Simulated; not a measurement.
C2H4INSi, SMILES `I[SiH2]C1=NC1` at its PBE0-D4/def2-TZVP geometry, where that method's forces vanish. The species carries charge 0 and has multiplicity 1. I takes the def2 core potential.

```xyz
9

I    -0.3982    2.9748    0.3417
Si    1.0529    1.0241    0.3028
C    -0.0490   -0.4586    0.1694
N    -0.3682   -1.4935    0.8063
C    -1.0734   -1.2512   -0.5014
H     1.9131    1.0943   -0.8989
H     1.8444    0.9658    1.5506
H    -2.1163   -0.9548   -0.4416
H    -0.8053   -1.9009   -1.3289
```

Problem. What forces (eV/Å) does ωB97M-V/def2-TZVPP give on these atoms in the Gaussian-basis code of the program? (Best estimate.)

Solution. The program gave:
```
I1   0.038 -0.050 -0.003
Si2  0.202  0.071  0.017
C3   0.061 -0.040  0.144
N4   0.114  0.107  0.037
C5  -0.255 -0.103 -0.261
H6  -0.114 -0.010  0.159
H7  -0.112  0.000 -0.165
H8   0.094 -0.029 -0.005
H9  -0.027  0.054  0.078
```

Wall-clock times of runs on this molecule (9 atoms): PBE0-D4/def2-TZVPP single point, 3.7 s; wB97M-V/def2-TZVPP single point, 14 s; PBE0-D4/def2-TZVP relaxation, 36 s. They ran on 4 threads of Arm Neoverse V1. The hosts were shared, and the program was a development build.
